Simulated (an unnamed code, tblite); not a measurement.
Species of one formula, C₈H₁₆Cl₄O₂Zr (singlet), each relaxed with PBE-D4/def2-SVP in the unnamed code.

In the def2 sets Zr takes a core potential; there is no spin–orbit coupling. The xTB rows come from tblite. B3LYP takes the VWN-RPA correlation. Correlated methods freeze 30 core orbitals; core or outer-core shells of Zr are correlated, in sets that lack core-valence functions. Single mean-field runs in def2-TZVP are fitted with def2-universal-jkfit.

Other spin states weren't relaxed.

A: trans-Zr(THF)2Cl4 (C8H16Cl4O2Zr)

B: cis-Zr(THF)2Cl4 (C8H16Cl4O2Zr)

Q: Estimate their order by electronic energy at PBE0-D4/def2-TZVP, counted from the lowest.

A: B (0.00) < A (0.11), in eV.

Q: Do the other levels pick the same lowest one?

A: Not GFN1-xTB, GFN2-xTB, HF/def2-SVP, HF/def2-TZVP. Energies above each level's lowest (eV):

| level | A | B |
| --- | --- | --- |
| GFN1-xTB | 0.00 | 0.09 |
| GFN2-xTB | 0.00 | 0.05 |
| HF/def2-SVP | 0.00 | 0.00 |
| HF/def2-TZVP | 0.00 | 0.00 |
| PBE-D4/def2-SVP | 0.10 | 0.00 |
| PBE-D4/def2-TZVP | 0.12 | 0.00 |
| r2SCAN-D4/def2-TZVP | 0.14 | 0.00 |
| B3LYP-D4/def2-TZVP | 0.10 | 0.00 |
| PBE0-D4/def2-SVP | 0.09 | 0.00 |
| PBE0-D4/def2-TZVP | 0.11 | 0.00 |
| MP2/def2-SVP | 0.15 | 0.00 |
| MP2/def2-TZVP | 0.13 | 0.00 |
| CCSD/def2-SVP | 0.12 | 0.00 |
| CCSD(T)/def2-SVP | 0.15 | 0.00 |
Point groups (tolerance 0.1 Å): A not assigned, B not assigned. A and B have the same bonds, so they are conformers or stereoisomers.

The unnamed code was a development build.
